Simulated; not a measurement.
Values are calculated unless marked as measured or tabulated.
Problem. Pu47+, 47 electrons, occupied as [Kr] 4d10 4f1. Level of theory: Dirac Kohn-Sham, exchange-only PBE, spin-unpolarised, spherical densities, finite nucleus; open shells fill j = l - 1/2 first; Fermi nuclear charge, rms radius 5.8948 fm (a radial shooting solver on a logarithmic mesh with Libxc functionals). Some entries of the table are withheld. Estimate them.

orbital  occ.  eigenvalue (eV)  <r^2> (bohr^2)  r(max) (bohr)
1s1/2       2        -124044.4       0.0002466       0.007818
2s1/2       2        -25121.13        0.003618        0.04700
2p1/2       2        -24344.15        0.002477        0.03331
2p3/2       4        -20083.34        0.003639        0.04251
3s1/2       2        -7976.874         0.02312         0.1325
3p1/2       2        -7622.436         0.02069            (1)
3p3/2       4        -6620.423         0.02652            (2)
3d3/2       4        -6060.558         0.01981         0.1078
3d5/2       6        -5859.275         0.02134         0.1125
4s1/2       2        -3443.176         0.09642         0.2858
4p1/2       2              (3)         0.09434            (4)
4p3/2       4              (5)          0.1140            (6)
4d3/2       4        -2722.547          0.1071         0.2944
4d5/2       6        -2661.284          0.1126         0.3025
4f5/2       1        -2358.844             (7)         0.2455
4f7/2       0        -2340.168             (8)         0.2487

Solution. 
(1) 3p1/2 r(max) (bohr): 0.1224
(2) 3p3/2 r(max) (bohr): 0.1403
(3) 4p1/2 eigenvalue (eV): -3282.945
(4) 4p1/2 r(max) (bohr): 0.2804
(5) 4p3/2 eigenvalue (eV): -2973.102
(6) 4p3/2 r(max) (bohr): 0.3106
(7) 4f5/2 <r^2> (bohr^2): 0.09241
(8) 4f7/2 <r^2> (bohr^2): 0.09453

Run time: the run behind this took 0.15 s of wall time on one thread (processor not recorded).
